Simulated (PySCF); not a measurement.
Structure from 2D NMR

Compound of formula C6H10ClFSi. Correlations simulated from computed shifts and the bond graph:

HSQC (one-bond C–H):
| δH | δC |
| --- | --- |
| 6.11 | 150.6 |
| 5.69 | 114.8 |
| 5.36 | 114.8 |
| 3.17 | 32.3 |
| 2.32 | 30.9 |
| 1.76 | 30.9 |

COSY cross peaks (H two or three bonds apart, from the bond graph; peaks can be absent where the dihedral angle is near 90°):
| δH | δH |
| --- | --- |
| 6.11 | 5.69 |
| 6.11 | 5.36 |
| 5.69 | 5.36 |
| 4.81 | 3.17 |
| 4.81 | 2.32 |
| 4.81 | 1.76 |
| 2.32 | 1.76 |

HMBC (two and three bonds, from the bond graph):
| δH | δC |
| --- | --- |
| 6.11 | 114.8, 97.1, 30.9 |
| 5.69 | 150.6, 97.1 |
| 5.36 | 150.6, 97.1 |
| 4.81 | 97.1, 32.3, 30.9 |
| 3.17 | 30.9 |
| 2.32 | 150.6, 97.1, 32.3, 30.9 |
| 1.76 | 150.6, 97.1, 32.3, 30.9 |

Carbons without hydrogens: δ 97.1.

Computed data (PySCF 2.14): GIAO PBE0/pcSseg-1 shieldings, structure optimised with GFN2-xTB. No solvent model, non-relativistic Hamiltonian, fast rotation and ring inversion assumed for equivalent nuclei, one conformer.

Referencing at the same level of theory: TMS for ¹H, ¹³C.

Exchangeable hydrogens are left out of these lists.

Question: Work out the connectivity.

Answer: `C([Si@H]1C[C@](C=C)(F)C1)Cl`.

Structure with atom numbers: `[CH2:1]=[CH:2][C@:3]1([F:4])[CH2:5][Si@H:6]([CH2:7][Cl:8])[CH2:9]1`; H(Xn) means a hydrogen on atom n. Ha(C1) is cis to C3; Ha(C5), Ha(C9) are cis to C7 on the ring; Hb(C1) is trans to C3; Hb(C5), Hb(C9) are trans to C7 on the ring.

1. δC 150.6 is C2, an alkene CH (δH 6.11).
2. δC 114.8 is C1, a terminal =CH2 carbon (δH 5.69, 5.36).
3. δC 97.1 is C3, an allylic fully substituted sp3 carbon bonded to F.
4. δC 32.3 is C7, an sp3 CH2 bonded to Cl and Si (δH 3.17).
5. δC 30.9 is C5/C9, an sp3 CH2 bonded to Si (δH 1.76, 2.32).
6. HMBC from δH 6.11 reaches the proton-free carbon C3.
7. HMBC from δH 5.69 reaches the proton-free carbon C3.
8. HMBC from δH 5.36 reaches the proton-free carbon C3.
9. HMBC from δH 4.81 reaches the proton-free carbon C3.
10. COSY links 6.11–5.69, 6.11–5.36, 5.69–5.36, 4.81–3.17, 4.81–2.32, 4.81–1.76.

This is the structure that produced the data.

Carbons that carry Cl, above all several Cl atoms, come out too deshielded, partly because spin–orbit coupling is missing. Shifts are as computed. Against solution values, carbons near 30 ppm lie about +3 ppm off and those near 130 ppm about +5 ppm; carbons on Cl a further +6 ppm. Of 1309 compounds with measured shifts, 239 miss one by over three times the rms of a fit or turn the order of signals round; such compounds aren't used in these exercises.

Time and hardware: the PBE0/pcSseg-1 NMR shielding run behind this (19 atoms in its input) took 83 s on one thread of Arm Neoverse N1, with a peak memory of 0.95 GiB. The host was shared with other jobs.
